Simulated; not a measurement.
`CN[SiH](C)O` + `C#CO` → `C#COC` + `CN[SiH2]O`  (substitution at a C–Si bond)

Gas-phase electronic energies from the program, PBE0-D4/def2-TZVP geometries. CCSD(T)/CBS is the MP2 limit (def2-TZVPP, def2-QZVPP) plus CCSD(T) − MP2 in def2-TZVPP, frozen cores. This one scheme is used for every species. Functionals use def2-TZVPP. HSE06 is defined as in plane-wave codes. One conformer a species, not always the lowest.

Question: Is it downhill or uphill in electronic energy at CCSD(T)/CBS, and by how much? (Estimate.)

Answer: The calculation gave: Uphill: ΔE = +91.8 kJ/mol.

Question: What do these levels give: revPBE-D4, BLYP-D4, r2SCAN-D4, B97M-V, HSE06-D4, CAM-B3LYP-D4, PBE, BHLYP, HF/def2-QZVPP, MP2/def2-QZVPP, SCS-MP2/def2-QZVPP, CCSD/CBS(def2)? (Estimate.)

Answer: The calculation gave: revPBE-D4 89.2, BLYP-D4 82.0, r2SCAN-D4 92.3, B97M-V 92.3, HSE06-D4 92.3, CAM-B3LYP-D4 84.8, PBE 86.2, BHLYP 81.6, HF/def2-QZVPP 74.2, MP2/def2-QZVPP 94.3, SCS-MP2/def2-QZVPP 86.8, CCSD/CBS(def2) 91.6 kJ/mol.

Largest T1 diagnostic among the species: 0.013.

From BLYP to BHLYP (50 % exact exchange), in def2-TZVPP and without D4, ΔE moves by +5.6 kJ/mol. Leaving LDA and LC-ωPBE aside and taking each functional with its dispersion term where it has one, the values, not all of them listed here, spread over 12.3 kJ/mol, from BLYP-D4 to r2SCAN0-D4. LDA lies +5.0 kJ/mol from PBE without D4. The D4 term adds +4.9 kJ/mol with B3LYP and +2.8 kJ/mol with PBE0; it sums over pairs of atoms, weighted by their polarisabilities, and B3LYP, whose exchange is more repulsive, gets the larger term.

B3LYP here is the variant with VWN-RPA as its local correlation; programs differ in this.

Wall times of runs on species here (5 to 14 atoms): revPBE-D4/def2-TZVPP single point (4 runs), 0.4 to 2.7 s each; CAM-B3LYP-D4/def2-TZVPP single point (4 runs), 0.55 to 7 s each; B97M-V/def2-TZVPP single point (4 runs), 1.4 to 12 s each; CCSD(T)/def2-TZVPP single point (4 runs), 2.7 s to 5.7 min each. They ran on 2 to 4 threads of Arm Neoverse V1 or Arm Neoverse V2 (where recorded). Some hosts were shared, so the times are rough. The program was a development build.
